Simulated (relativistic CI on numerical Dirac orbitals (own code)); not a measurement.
## Level scheme of Mt¹⁰⁰⁺

Method of calculation: Dirac-Coulomb-Breit CI, separate exchange-only KLI orbitals for each configuration, model QED (radiative potential, 1s self-energy scaled to tabulated hydrogen-like ionisation energies), unscaled Slater integrals (own radial code, finite nucleus).

Configuration list (outside the closed core 1s2): 2s2.2p5, 2s.2p6, 2s2.2p4.3s, 2s2.2p4.3p, 2s2.2p4.3d, 2p6.3s, 2p6.3p, 2s.2p5.3s, 2p6.3d, 2s2.2p4.4s, 2s.2p5.3p, 2s2.2p4.4p, 2s2.2p3.3s2, 2s2.2p4.4d, 2s.2p5.3d, 2s2.2p4.4f, 2s2.2p3.3s.3p, 2s2.2p4.5s, 2s2.2p3.3s.3d, 2s2.2p4.5p, 2s2.2p3.3p2, 2s2.2p4.5d, 2s2.2p4.5f, 2s2.2p4.5g, 2s2.2p3.3p.3d, 2s2.2p3.3d2, 2s.2p4.3s2, 2s.2p5.4s, 2s.2p5.4p, 2s.2p4.3s.3p, 2s.2p5.4d, 2s.2p5.4f, 2s.2p4.3s.3d, 2s.2p4.3p2, 2s.2p4.3p.3d, 2s.2p5.5s. Levels of other configurations are missing.

```tsv
No.	Configuration	Term	J	E (10³ cm⁻¹)	%	Lifetime (s)	jj configuration (%)
41	2p4(1D).4p	2P°	1/2	225513	50	2.85e-15	2p3/2^2 4p3/2 (98)
42	2p4(3P).4p	4D°	7/2	225530	67	5.32e-15	2p3/2^2 4p3/2 (100)
43	2p4(3P).4p	2D°	5/2	225616	39	8.08e-15	2p3/2^2 4p3/2 (74)
44	2s.2p5.3s	2P°	3/2	225660	37	1.12e-15	2p3/2^2 4p3/2 (52)
45	2s.2p5.3s	2P°	3/2	225957	32	8.74e-16	2p3/2^2 4p3/2 (51)
46	2p4(3P).4d	2F	7/2	226242	39	1.71e-15	2p3/2^2 4d3/2 (100)
47	2p4(1D).4d	2F	5/2	226256	30	1.01e-15	2p3/2^2 4d3/2 (100)
48	2p4(3P).4d	4D	3/2	226268	29	1.51e-15	2p3/2^2 4d3/2 (100)
49	2p4(3P).4d	4P	1/2	226280	54	7.09e-16	2p3/2^2 4d3/2 (100)
50	2p4(1S).4p	2P°	3/2	226549	66	4.36e-15	2p3/2^2 4p3/2 (95)
51	2s.2p5.3s	2P°	1/2	226815	86	3.71e-16	2s 2p3/2^3 3s (98)
52	2s.2p5.3s	2P°	3/2	226996	82	6.41e-16	2s 2p3/2^3 3s (98)
53	2p4(1S).4d	2D	3/2	227184	72	1.31e-15	2p3/2^2 4d3/2 (100)
54	2s.2p5.3p	2D	5/2	227453	44	2.86e-16	2s 2p3/2^3 3p1/2 (100)
55	2s.2p5.3p	4P	3/2	227505	44	5.58e-16	2s 2p3/2^3 3p1/2 (100)
56	2p4(3P).4d	4F	9/2	228064	67	1.38e-15	2p3/2^2 4d5/2 (100)
57	2p4(1D).4d	2F	7/2	228068	50	1.38e-15	2p3/2^2 4d5/2 (100)
58	2p4(3P).4d	2P	1/2	228140	66	5.37e-16	2p3/2^2 4d5/2 (100)
59	2p4(3P).4d	2D	5/2	228250	54	2.40e-16	2p3/2^2 4d5/2 (100)
60	2p4(3P).4d	2P	3/2	228253	47	2.49e-16	2p3/2^2 4d5/2 (100)
61	2p4(3P).4f	2G°	9/2	228411	40	6.41e-16	2p3/2^2 4f5/2 (100)
62	2p4(1D).4f	2G°	7/2	228425	35	6.38e-16	2p3/2^2 4f5/2 (100)
63	2p4(1D).4f	2F°	5/2	228438	36	6.44e-16	2p3/2^2 4f5/2 (100)
64	2p4(3P).4f	4D°	3/2	228448	43	6.42e-16	2p3/2^2 4f5/2 (100)
65	2p4(3P).4f	4D°	1/2	228451	67	6.35e-16	2p3/2^2 4f5/2 (100)
66	2s.2p5.3p	2P	1/2	228742	43	2.14e-16	2s 2p3/2^3 3p1/2 (100)
67	2s.2p5.3p	2D	3/2	228747	59	2.81e-16	2s 2p3/2^3 3p1/2 (100)
68	2p4(1S).4d	2D	5/2	229059	69	5.00e-16	2p3/2^2 4d5/2 (100)
69	2p4(3P).4f	4G°	11/2	229239	67	6.87e-16	2p3/2^2 4f7/2 (100)
70	2p4(1D).4f	2G°	9/2	229247	49	6.88e-16	2p3/2^2 4f7/2 (100)
71	2p4(1D).4f	2F°	7/2	229274	54	6.64e-16	2p3/2^2 4f7/2 (100)
72	2p4(3P).4f	2D°	3/2	229279	55	6.72e-16	2p3/2^2 4f7/2 (100)
73	2p4(1D).4f	2D°	5/2	229282	40	6.63e-16	2p3/2^2 4f7/2 (95)
74	2p4(1S).4f	2F°	5/2	229361	64	6.37e-16	2p3/2^2 4f5/2 (95)
75	2p4(1S).4f	2F°	7/2	230188	69	6.78e-16	2p3/2^2 4f7/2 (100)
76	2p4(3P).3p	4D°	5/2	243306	53	8.39e-15	2p1/2 2p3/2^3 3p3/2 (100)
77	2p4(1D).3p	2P°	1/2	243343	38	8.35e-15	2p1/2 2p3/2^3 3p3/2 (100)
78	2p4(3P).3p	2D°	3/2	243356	54	8.08e-15	2p1/2 2p3/2^3 3p3/2 (100)
79	2p4(1D).3p	2F°	7/2	243366	67	8.22e-15	2p1/2 2p3/2^3 3p3/2 (100)
80	2p4(3P).3p	4S°	3/2	243535	34	7.85e-15	2p1/2 2p3/2^3 3p3/2 (100)
81	2p4(1D).3p	2D°	5/2	243566	69	7.56e-15	2p1/2 2p3/2^3 3p3/2 (100)
82	2p4(1D).3p	2P°	1/2	244389	87	7.43e-15	2p1/2 2p3/2^3 3p3/2 (100)
83	2p4(3P).3d	4D	1/2	245193	80	2.00e-15	2p1/2 2p3/2^3 3d3/2 (100)
84	2p4(1D).3d	2G	7/2	245281	60	1.24e-14	2p1/2 2p3/2^3 3d3/2 (100)
85	2p4(3P).3d	4F	3/2	245303	37	1.05e-15	2p1/2 2p3/2^3 3d3/2 (100)
```

Energies count from the lowest computed level; ° marks odd parity; lifetimes are radiative, by E1, M1, E2, M2, E3 decay to levels of this space only. Percentages are summed over parent terms; the parents shown are those of the largest component, closed shells are left out there. Filled j subshells are mostly left out of the jj labels.

The mean weight of the leading LS term, summed over parents, in these 45 levels is 54 %, and that of the leading jj configuration (from the same eigenvectors) 97 %, so jj coupling describes them better and the LS labels are nominal.

At this charge energies of transitions that change n are usually good to better than 1 %, and those within a shell (Δn = 0) to a few per cent.

LS names give the leading component of a level, which can be under half, so a name can repeat, a term be missing and a line seem to break the LS rules.

Time and hardware: the calculation behind this took 4 s of wall time on one thread (processor not recorded).
